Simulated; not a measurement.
All-electron atom: neutral copernicium in [Rn] 5f14 6d10 7s2 (a chosen configuration; the ground configuration is not known).

All-electron calculation, Dirac Kohn-Sham, PBE, spin-unpolarised, spherical densities, point nucleus. Program: a radial shooting solver on a logarithmic mesh with Libxc functionals.

Energy parts (eV):
| part | energy |
|---|---|
| total | -1293205.92 |
| kinetic | 1894885.92 |
| electron-nucleus | -3629276.64 |
| Hartree | 460412.22 |
| exchange-correlation | -19227.41 |

Orbitals (lengths in bohr, moments of r in powers of bohr):
1s1/2: occ. 2; eigenvalue (eV) -192962.9; <r^2> 0.0001385; <1/r> 192.6
2s1/2: occ. 2; eigenvalue (eV) -39213.51; <r^2> 0.001972; <1/r> 51.46
2p1/2: occ. 2; eigenvalue (eV) -37959.70; <r^2> 0.001280; <1/r> 51.00
2p3/2: occ. 4; eigenvalue (eV) -27051.47; <r^2> 0.002434; <1/r> 28.75
3s1/2: occ. 2; eigenvalue (eV) -10487.72; <r^2> 0.01309; <1/r> 17.86
3p1/2: occ. 2; eigenvalue (eV) -9937.115; <r^2> 0.01150; <1/r> 17.64
3p3/2: occ. 4; eigenvalue (eV) -7298.686; <r^2> 0.01751; <1/r> 11.71
3d3/2: occ. 4; eigenvalue (eV) -6534.893; <r^2> 0.01281; <1/r> 11.61
3d5/2: occ. 6; eigenvalue (eV) -6087.557; <r^2> 0.01432; <1/r> 10.75
4s1/2: occ. 2; eigenvalue (eV) -2987.660; <r^2> 0.05902; <1/r> 7.541
4p1/2: occ. 2; eigenvalue (eV) -2730.185; <r^2> 0.05758; <1/r> 7.385
4p3/2: occ. 4; eigenvalue (eV) -1979.025; <r^2> 0.08178; <1/r> 5.375
4d3/2: occ. 4; eigenvalue (eV) -1607.900; <r^2> 0.07763; <1/r> 5.207
4d5/2: occ. 6; eigenvalue (eV) -1487.553; <r^2> 0.08446; <1/r> 4.899
4f5/2: occ. 6; eigenvalue (eV) -1000.508; <r^2> 0.07236; <1/r> 4.685
4f7/2: occ. 8; eigenvalue (eV) -965.1328; <r^2> 0.07536; <1/r> 4.571
5s1/2: occ. 2; eigenvalue (eV) -769.9178; <r^2> 0.2287; <1/r> 3.463
5p1/2: occ. 2; eigenvalue (eV) -657.5367; <r^2> 0.2386; <1/r> 3.332
5p3/2: occ. 4; eigenvalue (eV) -442.9682; <r^2> 0.3356; <1/r> 2.556
5d3/2: occ. 4; eigenvalue (eV) -287.6859; <r^2> 0.3793; <1/r> 2.352
5d5/2: occ. 6; eigenvalue (eV) -257.5667; <r^2> 0.4134; <1/r> 2.225
6s1/2: occ. 2; eigenvalue (eV) -136.1568; <r^2> 0.9557; <1/r> 1.530
6p1/2: occ. 2; eigenvalue (eV) -96.4874; <r^2> 1.104; <1/r> 1.406
5f5/2: occ. 6; eigenvalue (eV) -74.8844; <r^2> 0.5757; <1/r> 1.850
5f7/2: occ. 8; eigenvalue (eV) -68.5789; <r^2> 0.6043; <1/r> 1.801
6p3/2: occ. 4; eigenvalue (eV) -52.3486; <r^2> 1.705; <1/r> 1.067
6d3/2: occ. 4; eigenvalue (eV) -10.0746; <r^2> 3.248; <1/r> 0.7841
7s1/2: occ. 2; eigenvalue (eV) -9.5016; <r^2> 6.795; <1/r> 0.5280
6d5/2: occ. 6; eigenvalue (eV) -6.9110; <r^2> 3.952; <1/r> 0.7146

The highest occupied level is 6d5/2 at -6.911 eV. Summed over all electrons, <r^2> = 78.49 bohr^2, which gives a Langevin (diamagnetic) susceptibility term of -62.2 x 10^-6 cm^3/mol. The density falls to 0.001 e/bohr^3 at r = 4.31 bohr.

Run time: the run behind this took 0.23 s of wall time on one thread (processor not recorded).
